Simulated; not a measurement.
Neutral livermorium, configuration [Rn] 5f14 6d10 7s2 7p3.5 6f0.5 (fractional occupations, a model configuration).

All-electron calculation, scalar-relativistic Kohn-Sham, exchange-only r2SCAN, spin-unpolarised, spherical densities, finite nucleus; meta-GGA in the generalised Kohn-Sham scheme; Fermi nuclear charge, rms radius 6.12 fm (estimated from 0.836 A^(1/3) + 0.57 fm). Program: a radial shooting solver on a logarithmic mesh with Libxc functionals.

Energy parts (eV):
total: -1405310.61
kinetic: 1924745.35
electron-nucleus: -3802637.72
Hartree: 492224.16
exchange: -19642.40

Orbitals (lengths in bohr, moments of r in powers of bohr; r(max) is where P^2 peaks):
orbital,occ.,eigenvalue (eV),<1/r>,r(max),<r>
1s,2,-212208.8,206.4,0.004745,0.009131
2s,2,-44060.19,48.70,0.03185,0.03841
2p,6,-32181.13,32.97,0.03032,0.03966
3s,2,-11945.70,17.14,0.09299,0.1008
3p,6,-8787.420,12.94,0.1029,0.1118
3d,10,-7010.491,11.53,0.08575,0.1037
4s,2,-3495.728,7.450,0.2066,0.2150
4p,6,-2474.141,5.915,0.2345,0.2444
4d,10,-1796.423,5.261,0.2377,0.2529
4f,14,-1187.410,4.880,0.2000,0.2393
5s,2,-949.9526,3.521,0.4111,0.4232
5p,6,-609.5494,2.836,0.4753,0.4933
5d,10,-358.3387,2.434,0.5210,0.5530
6s,2,-195.8838,1.644,0.8024,0.8453
5f,14,-130.0168,2.020,0.5652,0.6400
6p,6,-99.0328,1.257,0.9754,1.054
6d,10,-29.5989,0.9235,1.213,1.405
7s,2,-24.4907,0.6631,1.741,1.963
7p,3.5,-7.2762,0.4260,2.474,2.958
7d,0,-0.2533,0.05928,22.61,20.80
6f,0.5,-0.0874,0.03196,30.65,34.94

The highest occupied level is 6f at -0.087 eV. The configuration is held as typed, so some empty levels lie below it. Summed over all electrons, <r^2> = 764.1 bohr^2, which gives a Langevin (diamagnetic) susceptibility term of -605 x 10^-6 cm^3/mol.

Cost: the run behind this took 0.26 s of wall time on one thread (processor not recorded).
